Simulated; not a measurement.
Tuning the range parameter of LC-ωPBE so that −HOMO meets the ionisation energy; basis def2-TZVP. System: BeMe(OMe) (C2H6BeO). The state is a singlet with charge 0. Geometry: r2SCAN-D4/def2-TZVP. The ionised state is a doublet.

Geometry of the singlet:

Cartesian coordinates in Å:
```
Be 0.030 0.304 0.476
C 0.125 1.211 1.897
H -0.139 2.260 1.734
H 1.134 1.202 2.323
H -0.548 0.832 2.672
O -0.047 -0.442 -0.692
C -0.123 -1.185 -1.857
H -0.229 -0.531 -2.730
H -0.984 -1.862 -1.831
H 0.782 -1.789 -1.992
```

```tsv
ω (1/bohr)	HOMO (eV)	LUMO (eV)	vertical IE (eV)	HOMO + IE (eV)
0.1	-8.22	0.67	10.07	1.85
0.2	-9.46	1.18	10.37	0.92
0.3	-10.39	1.37	10.71	0.32
```

Task: Estimate the row for 0.15 bohr⁻¹.

Result: 
```json
{"ω (1/bohr)": "0.15", "HOMO (eV)": "-8.88", "LUMO (eV)": "0.99", "vertical IE (eV)": "10.20", "HOMO + IE (eV)": "1.33"}
```

Task: Where does the tuning condition hold?

Result: Not within the range that was run.

Time and hardware: 8 timed runs behind this (inputs of 10 atoms) took 1.1 to 9 s of wall time each (median 4.2 s), on 4 threads of Arm Neoverse V1. The hosts were shared, so the times are rough. The program was a development build.
